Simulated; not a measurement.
Results of a calculation; reference values are marked as such.
Pu XVIII, 77 electrons, occupied as [Xe] 4f14 5d9.

Code: a radial shooting solver on a logarithmic mesh with Libxc functionals. Model: scalar-relativistic Kohn-Sham, r2SCAN, spin-polarised, spherical densities, finite nucleus; open shells are filled with parallel spins first (spin-orbit coupling, left out, can overturn this in heavy ions); meta-GGA in the generalised Kohn-Sham scheme; Fermi nuclear charge, rms radius 5.8948 fm.

Energy parts (eV):
| part | energy |
|---|---|
| total | -801847.53 |
| kinetic | 950725.70 |
| electron-nucleus | -2011241.17 |
| Hartree | 271696.81 |
| exchange-correlation | -13028.86 |

Orbitals (lengths in bohr, moments of r in powers of bohr):
| orbital | occ. | eigenvalue (eV) | <r^4> | <1/r> |
|---|---|---|---|---|
| 1s down | 1 | -122641.8 | 1.748e-07 | 127.4 |
| 1s up | 1 | -122641.8 | 1.748e-07 | 127.4 |
| 2s up | 1 | -23426.20 | 0.00002367 | 30.08 |
| 2s down | 1 | -23425.82 | 0.00002367 | 30.08 |
| 2p up | 3 | -19381.54 | 0.00002202 | 24.83 |
| 2p down | 3 | -19381.22 | 0.00002202 | 24.83 |
| 3s up | 1 | -6215.647 | 0.0008314 | 11.08 |
| 3s down | 1 | -6215.570 | 0.0008314 | 11.08 |
| 3p up | 3 | -5094.629 | 0.001008 | 9.609 |
| 3p down | 3 | -5094.525 | 0.001008 | 9.609 |
| 3d up | 5 | -4149.280 | 0.0007820 | 8.882 |
| 3d down | 5 | -4149.035 | 0.0007820 | 8.882 |
| 4s up | 1 | -1851.327 | 0.01651 | 4.843 |
| 4s down | 1 | -1851.062 | 0.01651 | 4.842 |
| 4p up | 3 | -1483.466 | 0.02304 | 4.248 |
| 4p down | 3 | -1483.267 | 0.02304 | 4.247 |
| 4d up | 5 | -1121.915 | 0.02867 | 3.837 |
| 4d down | 5 | -1121.655 | 0.02865 | 3.837 |
| 4f up | 7 | -744.0367 | 0.03129 | 3.498 |
| 4f down | 7 | -743.7243 | 0.03121 | 3.499 |
| 5s up | 1 | -655.4908 | 0.2724 | 2.224 |
| 5s down | 1 | -654.1062 | 0.2718 | 2.228 |
| 5p up | 3 | -537.0978 | 0.4175 | 1.945 |
| 5p down | 3 | -535.4879 | 0.4173 | 1.947 |
| 5d up | 5 | -410.9112 | 0.6811 | 1.689 |
| 5d down | 4 | -409.2444 | 0.6829 | 1.689 |

The highest occupied level is 5d down at -409.24 eV. Summed over all electrons, <r^2> = 15.06 bohr^2, which gives a Langevin (diamagnetic) susceptibility term of -11.9 x 10^-6 cm^3/mol. Spin moment in Bohr magnetons: 1. The density falls to 0.001 e/bohr^3 at r = 1.86 bohr. The electron density at the nucleus is 8.02e+06 e/bohr^3 (large components only). The spin density at the nucleus is -24.32 e/bohr^3 (1s -0.41, 2s -9.76, 3s 3.02, 4s 15.80, 5s -32.97). For comparison, the ionisation energy in NIST's Atomic Spectra Database is 416 eV (theoretical). In exact Kohn-Sham theory the highest level is minus the ionisation energy; the functional's error, spin-orbit coupling or QED terms that a run lacks, the filling of open shells and the uncertainty of a tabulated value can all part the two.

The run behind this needed 0.27 s (wall time) on one thread (processor not recorded).
